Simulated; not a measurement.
Input (B3LYP-D3(BJ)/def2-TZVP):

Input:
```yaml
crystal:
  periodic: [false, false, false]
  atoms:
    - {symbol: Hf, position_ang: [0.00791884, -0.00123096, 0.02042725]}
    - {symbol: H, position_ang: [0.29126324, -1.70985463, 0.12650906]}
    - {symbol: H, position_ang: [-0.27442530, 1.70761338, -0.08628015]}
basis:
  gaussian:
    orbitals: def2-TZVP
hamiltonian:
  xc: b3lyp
  dispersion: d3bj
magnetization: {spin_polarized: true, initial_magnetization: 2}
relax: {f_tol: 0.002, max_steps: 150}
```

Output:

```
Functional definition: B3LYP
integrals: 0.01 GiB planned
461 factors; their error is unknown
mean field: 0.14 GiB planned
mean field evaluation 1: about -1332.6671 eV, gradient 1.4e1 eV
mean field evaluation 2: about -1333.8384 eV, gradient 5.2e0 eV
mean field evaluation 4: about -1334.0948 eV, gradient 2.7e-1 eV
mean field evaluation 8: about -1334.1044 eV, gradient 5.7e-2 eV
mean field evaluation 16: about -1334.2567 eV, gradient 1.1e0 eV
mean field evaluation 32: about -1334.8011 eV, gradient 3.2e-6 eV
mean field evaluation 64: about -1334.8011 eV, gradient 1.4e-2 eV
mean field -1334.80105301 eV, -49.0530339374 hartree, gradient 1.5e-10 eV, S^2 2.001023; 7 other end points of the search recorded, 0 dependent functions left out
the calculation of the forces begins
reference -1334.80126411 eV, -49.0530416953 hartree; 8, 6 occupied and 44, 46 virtual orbitals, 461 factors
relax step   1: F+E_penalty+E_count = -1334.85290742 eV  Δ(F+E_penalty+E_count) = +0.000e0 eV  max|allowed force component| = 3.054e0 eV/Å  Δτ_max = 0.0000 Å  (427 SCF iters, accepted)
these checks for a lower state are left out or cut short: starts, cluster_reference, orbital_swaps, neighbouring_geometries, increment
integrals: 0.01 GiB planned
461 factors; their error is unknown
mean field: 0.14 GiB planned
mean field evaluation 96: about -1335.3947 eV, gradient 1.0e-2 eV
mean field -1335.39435917 eV, -49.0748375366 hartree, gradient 2.5e-10 eV, S^2 2.001098; 0 other end points of the search recorded, 0 dependent functions left out
the calculation of the forces begins
reference -1335.39457487 eV, -49.0748454635 hartree; 8, 6 occupied and 44, 46 virtual orbitals, 461 factors
relax step   2: F+E_penalty+E_count = -1335.44583376 eV  Δ(F+E_penalty+E_count) = -5.929e-1 eV  max|allowed force component| = 2.400e-1 eV/Å  Δτ_max = 0.1950 Å  (169 SCF iters, accepted)
these checks for a lower state are left out or cut short: starts, cluster_reference, orbital_swaps, neighbouring_geometries, increment
integrals: 0.01 GiB planned
461 factors; their error is unknown
mean field: 0.14 GiB planned
mean field -1335.39992949 eV, -49.0750422422 hartree, gradient 6.6e-10 eV, S^2 2.001109; 0 other end points of the search recorded, 0 dependent functions left out
the calculation of the forces begins
reference -1335.40014540 eV, -49.0750501765 hartree; 8, 6 occupied and 44, 46 virtual orbitals, 461 factors
relax step   3: F+E_penalty+E_count = -1335.45144659 eV  Δ(F+E_penalty+E_count) = -5.613e-3 eV  max|allowed force component| = 5.784e-2 eV/Å  Δτ_max = 0.0306 Å  (131 SCF iters, accepted)
these checks for a lower state are left out or cut short: starts, cluster_reference, orbital_swaps, neighbouring_geometries, increment
integrals: 0.01 GiB planned
461 factors; their error is unknown
mean field: 0.14 GiB planned
mean field evaluation 128: about -1335.4033 eV, gradient 4.2e-2 eV
mean field -1335.40700166 eV, -49.0753021395 hartree, gradient 3.5e-10 eV, S^2 2.001163; 0 other end points of the search recorded, 0 dependent functions left out
the calculation of the forces begins
reference -1335.40721718 eV, -49.0753100599 hartree; 8, 6 occupied and 44, 46 virtual orbitals, 461 factors
relax step   4: F+E_penalty+E_count = -1335.45851515 eV  Δ(F+E_penalty+E_count) = -7.069e-3 eV  max|allowed force component| = 1.611e-1 eV/Å  Δτ_max = 0.0418 Å  (238 SCF iters, accepted)
these checks for a lower state are left out or cut short: starts, cluster_reference, orbital_swaps, neighbouring_geometries, increment
integrals: 0.01 GiB planned
461 factors; their error is unknown
mean field: 0.14 GiB planned
mean field evaluation 160: about -1335.5290 eV, gradient 1.3e-1 eV
mean field -1335.52904393 eV, -49.0797871104 hartree, gradient 3.9e-10 eV, S^2 2.001929; 0 other end points of the search recorded, 0 dependent functions left out
the calculation of the forces begins
reference -1335.52925967 eV, -49.0797950387 hartree; 8, 6 occupied and 44, 46 virtual orbitals, 461 factors
relax step   5: F+E_penalty+E_count = -1335.58071739 eV  Δ(F+E_penalty+E_count) = -1.222e-1 eV  max|allowed force component| = 5.789e-1 eV/Å  Δτ_max = 0.2000 Å  (143 SCF iters, accepted)
these checks for a lower state are left out or cut short: starts, cluster_reference, orbital_swaps, neighbouring_geometries, increment
integrals: 0.01 GiB planned
461 factors; their error is unknown
mean field: 0.14 GiB planned
mean field evaluation 192: about -1335.7025 eV, gradient 1.9e-5 eV
mean field -1335.70245993 eV, -49.0861600310 hartree, gradient 1.9e-9 eV, S^2 2.002234; 0 other end points of the search recorded, 0 dependent functions left out
the calculation of the forces begins
reference -1335.70267439 eV, -49.0861679122 hartree; 8, 6 occupied and 44, 46 virtual orbitals, 461 factors
relax step   6: F+E_penalty+E_count = -1335.75430109 eV  Δ(F+E_penalty+E_count) = -1.736e-1 eV  max|allowed force component| = 8.257e-1 eV/Å  Δτ_max = 0.1959 Å  (94 SCF iters, accepted)
these checks for a lower state are left out or cut short: starts, cluster_reference, orbital_swaps, neighbouring_geometries, increment
integrals: 0.01 GiB planned
461 factors; their error is unknown
mean field: 0.14 GiB planned
mean field -1335.85758922 eV, -49.0918609272 hartree, gradient 1.6e-6 eV, S^2 2.002094; 0 other end points of the search recorded, 0 dependent functions left out
the calculation of the forces begins
reference -1335.85780366 eV, -49.0918688076 hartree; 8, 6 occupied and 44, 46 virtual orbitals, 461 factors
relax step   7: F+E_penalty+E_count = -1335.90967372 eV  Δ(F+E_penalty+E_count) = -1.554e-1 eV  max|allowed force component| = 5.481e-1 eV/Å  Δτ_max = 0.1949 Å  (51 SCF iters, accepted)
these checks for a lower state are left out or cut short: starts, cluster_reference, orbital_swaps, neighbouring_geometries, increment
integrals: 0.01 GiB planned
461 factors; their error is unknown
mean field: 0.14 GiB planned
mean field evaluation 224: about -1335.8989 eV, gradient 1.7e-5 eV
mean field -1335.89885643 eV, -49.0933774690 hartree, gradient 2.5e-6 eV, S^2 2.002027; 0 other end points of the search recorded, 0 dependent functions left out
the calculation of the forces begins
reference -1335.89907026 eV, -49.0933853272 hartree; 8, 6 occupied and 44, 46 virtual orbitals, 461 factors
relax step   8: F+E_penalty+E_count = -1335.95113988 eV  Δ(F+E_penalty+E_count) = -4.147e-2 eV  max|allowed force component| = 5.465e-2 eV/Å  Δτ_max = 0.0868 Å  (53 SCF iters, accepted)
these checks for a lower state are left out or cut short: starts, cluster_reference, orbital_swaps, neighbouring_geometries, increment
integrals: 0.01 GiB planned
461 factors; their error is unknown
mean field: 0.14 GiB planned
mean field -1335.89960930 eV, -49.0934051365 hartree, gradient 2.0e-6 eV, S^2 2.002044; 0 other end points of the search recorded, 0 dependent functions left out
the calculation of the forces begins
reference -1335.89982300 eV, -49.0934129898 hartree; 8, 6 occupied and 44, 46 virtual orbitals, 461 factors
relax step   9: F+E_penalty+E_count = -1335.95185088 eV  Δ(F+E_penalty+E_count) = -7.110e-4 eV  max|allowed force component| = 3.574e-3 eV/Å  Δτ_max = 0.0128 Å  (49 SCF iters, accepted)
these checks for a lower state are left out or cut short: starts, cluster_reference, orbital_swaps, neighbouring_geometries, increment
integrals: 0.01 GiB planned
461 factors; their error is unknown
mean field: 0.14 GiB planned
mean field -1335.89961919 eV, -49.0934055000 hartree, gradient 4.1e-6 eV, S^2 2.002046; 0 other end points of the search recorded, 0 dependent functions left out
the calculation of the forces begins
reference -1335.89983288 eV, -49.0934133530 hartree; 8, 6 occupied and 44, 46 virtual orbitals, 461 factors
relax step  10: F+E_penalty+E_count = -1335.95185656 eV  Δ(F+E_penalty+E_count) = -5.675e-6 eV  max|allowed force component| = 1.910e-4 eV/Å  Δτ_max = 0.0013 Å  (43 SCF iters, accepted)
integrals: 0.01 GiB planned
461 factors; their error is unknown
mean field: 0.14 GiB planned
mean field evaluation 256: about -1335.8996 eV, gradient 4.1e-6 eV
mean field evaluation 288: about -1335.8077 eV, gradient 8.6e-1 eV
mean field -1335.89961919 eV, -49.0934055000 hartree, gradient 4.1e-6 eV, S^2 2.002046; 6 other end points of the search recorded, 0 dependent functions left out
the calculation of the forces begins
reference -1335.89983288 eV, -49.0934133530 hartree; 8, 6 occupied and 44, 46 virtual orbitals, 461 factors
Total energy: -1335.95207025 eV, -49.0953330408 hartree
Atom 0 at    -0.510613    -0.067325     0.337004 Å, force     0.000059     0.000020    -0.000038 eV/Å
Atom 1 at     0.533029    -1.571028    -0.038372 Å, force     0.000004    -0.000191     0.000028 eV/Å
Atom 2 at     0.002340     1.634880    -0.237976 Å, force    -0.000063     0.000171     0.000010 eV/Å
Dipole moment:    -0.360447    -0.045966     0.220066 e Å
```

This is an excited triplet: at this geometry the singlet lies 0.35 eV lower at CCSD(T)/CBS(def2-TZVPPD,def2-QZVPPD).
